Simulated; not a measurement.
Reactions of C3H7FN2 (`N=C(CN)CF`).

Computed with an electronic-structure code on PBE0-D4/def2-TZVP structures; ΔE is electronic, products minus reactants. CCSD(T)/CBS adds triple-zeta CCSD(T) − MP2 to the extrapolated MP2 energy (def2 sets, frozen cores). This one scheme is used for every species, atoms too. DFT in def2-TZVPP. No spin–orbit coupling; open shells (•) take unrestricted orbitals. Spin–orbit coupling would lower the free atoms: a little for C, F. Bonds to Ge are less sure, by a few kJ/mol each and by 10 to 20 or more in all where they break to atoms, as the def2 sets lack core-valence functions. Scalar relativity is left out up to krypton. One conformer a species, not always the lowest.

```csv
reaction,ωB97X-V (kcal/mol),PBE-D4 (kcal/mol),CCSD(T)/CBS(def2) (kcal/mol)
`N=C(CN)CF` → 3 C• + F• + 7 H• + 2 N•,1216.2,1252.8,1209.7
`N=C(CN)CF` + H–F → `N=C(CF)CF` + NH₃,2.3,3.0,4.6
`N=C(CN)CF` → `[CH]F` + `N=CCN`,93.3,95.3,91.8
`N=C(CN)CF` → `C=NC(C)(N)F`,-5.5,-4.9,-5.7
`N=C(CN)CF` → `CC(=N)C(N)F`,-11.0,-11.4,-10.8
`N=C(CN)CF` + H₂ → `CC(=N)CF` + NH₃,-22.4,-22.3,-23.5
`N=C(CN)CF` + H₂ → `N=CCF` + CH₃NH₂,-6.6,-6.1,-6.7
`N=C(CN)CF` + H₂ → `N=CCN` + `CF`,-8.0,-7.4,-8.3
`N=C(CN)CF` + GeH₄ → `F[CH2][GeH3]` + `N=CCN`,4.7,3.8,3.8
`N=C(CN)CF` + `CF` → `N=C(CF)CF` + CH₃NH₂,1.1,1.1,1.4
```

Largest T1 diagnostic: 0.018, for `[CH]F`.

Wall-clock times of runs on species here (2 to 13 atoms): PBE-D4/def2-TZVPP single point (15 runs), 0.1 to 3.3 s each; CCSD(T)/def2-TZVPP single point (15 runs), 0.1 s to 7.3 min each. They ran on 2 to 4 threads of various AMD EPYC, Arm Neoverse and Intel Xeon processors (where recorded). Some hosts were shared, so the times are rough. The program was a development build.
